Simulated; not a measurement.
# Which is lower?

The two ends of one reaction step of CH12N2Si, singlet (PBE0-D4/def2-TZVP).

A:

```xyz
16
angstrom
Si 0.1607 -0.0847 -1.8967
H -0.3525 -1.2501 -1.1233
H -0.9821 0.7127 -2.4062
H 0.8672 -0.6562 -3.0831
C 1.3717 0.9333 -0.9014
H -1.2763 0.1446 1.3149
N -1.6864 0.7993 0.6497
H 0.3034 -1.6978 1.0948
N 0.1671 -1.3384 2.0328
H 0.8595 1.3614 -0.0394
H 1.7807 1.7444 -1.5085
H 2.2080 0.3192 -0.5579
H -1.9300 1.6430 1.1538
H -2.5530 0.3948 0.3172
H 1.0341 -0.8932 2.3083
H 0.0280 -2.1323 2.6455
```

B:

```
16
angstrom
Si -0.3540 1.1048 -1.3899
H -0.2638 -2.8670 -0.4086
H -0.6635 2.5599 -1.4512
H -0.4666 0.5649 -2.7798
C 1.3825 0.8006 -0.7852
H -0.3480 -0.0833 1.7254
N -1.4877 0.4244 -0.2718
H -0.1126 -2.5231 0.2424
N 0.1587 -0.8449 2.1679
H 1.5604 1.3096 0.1648
H 2.1127 1.1643 -1.5124
H 1.5560 -0.2687 -0.6381
H -2.4355 0.7684 -0.3030
H -1.4909 -0.5802 -0.1623
H 1.1078 -0.5283 2.3232
H -0.2552 -1.0013 3.0786
```

Program: an electronic-structure code. Basis: def2-TZVPP. Cores are frozen in the correlated methods. B3LYP uses VWN-RPA correlation.

(1) Which structure is lower at CCSD(T), and by how much? (To be estimated.)

No T1 diagnostic of these runs exceeds 0.009.

## Answers

(1) Computed: B, by 0.158 eV (electronic energy, against the other). By their contacts, A is a complex of CH₆Si ([CH3][SiH3]) + NH₃ + NH₃ and B is a complex of CH₇NSi ([CH3][SiH2][NH2]) + NH₃ + H₂.

All methods give the same order:

```
      method  E(B) − E(A) (eV)
       SPW92            -0.136
      PBE-D4            -0.140
     BLYP-D4            -0.178
   r2SCAN-D4            -0.195
      B97M-V            -0.135
     PBE0-D4            -0.137
    B3LYP-D4            -0.168
  r2SCAN0-D4            -0.181
    BHLYP-D4            -0.161
CAM-B3LYP-D4            -0.168
     wB97X-V            -0.161
     wB97M-V            -0.170
      B2PLYP            -0.171
    PBE-QIDH            -0.168
  RPA on PBE            -0.138
          HF            -0.114
         MP2            -0.226
        CCSD            -0.141
     CCSD(T)            -0.158
```

Labels in which every atom is bracketed show which atoms are joined, not bond orders.

For scale, one of the runs: CCSD(T)/def2-TZVPP, 303 basis functions, launched by `dft run in.yaml --threads 8 --pin off --events-out ev --progress --plain --max-ram 19148MiB`. The run took 2.5 min on 8 CPU threads of an Arm Neoverse V1 (shared host), with 11 GiB of host memory at its peak.
